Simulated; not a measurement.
A nudged elastic band was laid between two geometries of Cl₃HSn (5 atoms, charge 0, multiplicity 1).

The calculation used an electronic-structure code, RKS PBE-D4/def2-SVPD.

```yaml
movable_images: 5
climbing_image: yes
spring: 5.0 eV/Å²
optimiser: quadratic models (default)
start_path: through a guess of the saddle point
force_threshold: 0.05 eV/Å
iteration_limit: 60
end_points: relaxed
```

Initial state:

```xyz
5
Properties=species:S:1:pos:R:3
Sn 0.208 0.000 0.329
H -0.037 0.000 2.023
Cl 2.511 0.000 -0.190
Cl -0.760 1.908 -0.670
Cl -0.760 -1.908 -0.670
```

Final state:

```xyz
5
Properties=species:S:1:pos:R:3
Sn -0.711 0.731 0.976
H 1.231 -1.025 0.259
Cl 2.104 -0.077 0.712
Cl -0.806 1.976 -1.105
Cl -0.656 -1.604 -0.021
```

(1) Which bonds break or form, and what moves?

(2) Give the energies along the band, and the barrier.

(3) What is the geometry of the highest image?

The band took 17 iterations and roughly 5 core-minutes.

Results:

(1) Bonds broken: Sn1–H2, Sn1–Cl3. Bonds formed: H2–Cl3.

(2) The forces met the threshold. The highest image is number 2 of 0 to 6, 126.1 kJ/mol above the first end and 160.0 kJ/mol above the last; the last end lies 33.9 kJ/mol below the first. Neighbouring images differ by up to 1.3 eV, so the band resolves the path poorly. A vibrational analysis at the climbing image gives one clearly imaginary mode, 900i cm⁻¹: a first-order saddle point. The orbitals stay closed-shell, which can raise the energy where a bond breaks towards radicals; this wasn't checked here.

```json
{"image": "0", "path coordinate (Å)": "0.00", "energy (kJ/mol)": "0.0", "Sn1–H2 (Å)": "1.71", "Sn1–Cl3 (Å)": "2.36", "H2–Cl3 (Å)": "3.37"}
{"image": "1", "path coordinate (Å)": "0.68", "energy (kJ/mol)": "40.7", "Sn1–H2 (Å)": "1.70", "Sn1–Cl3 (Å)": "2.39", "H2–Cl3 (Å)": "2.69"}
{"image": "2", "path coordinate (Å)": "1.37", "energy (kJ/mol)": "126.1", "Sn1–H2 (Å)": "1.78", "Sn1–Cl3 (Å)": "2.60", "H2–Cl3 (Å)": "1.94"}
{"image": "3", "path coordinate (Å)": "2.33", "energy (kJ/mol)": "-1.2", "Sn1–H2 (Å)": "2.79", "Sn1–Cl3 (Å)": "3.05", "H2–Cl3 (Å)": "1.31"}
{"image": "4", "path coordinate (Å)": "3.30", "energy (kJ/mol)": "-16.3", "Sn1–H2 (Å)": "3.55", "Sn1–Cl3 (Å)": "3.09", "H2–Cl3 (Å)": "1.30"}
{"image": "5", "path coordinate (Å)": "4.26", "energy (kJ/mol)": "-21.8", "Sn1–H2 (Å)": "3.34", "Sn1–Cl3 (Å)": "3.10", "H2–Cl3 (Å)": "1.30"}
{"image": "6", "path coordinate (Å)": "5.22", "energy (kJ/mol)": "-33.9", "Sn1–H2 (Å)": "2.71", "Sn1–Cl3 (Å)": "2.94", "H2–Cl3 (Å)": "1.37"}
```

(3) 
```xyz
5
Properties=species:S:1:pos:R:3
Sn -0.269 0.004 0.413
H 0.924 0.005 1.741
Cl 2.336 -0.012 0.413
Cl -0.903 1.897 -0.883
Cl -0.926 -1.894 -0.862
```

Run time: 77 s on 4 threads of Intel(R) Xeon(R) Platinum 8488C (Sapphire Rapids) (shared host), peak memory 0.21 GiB.
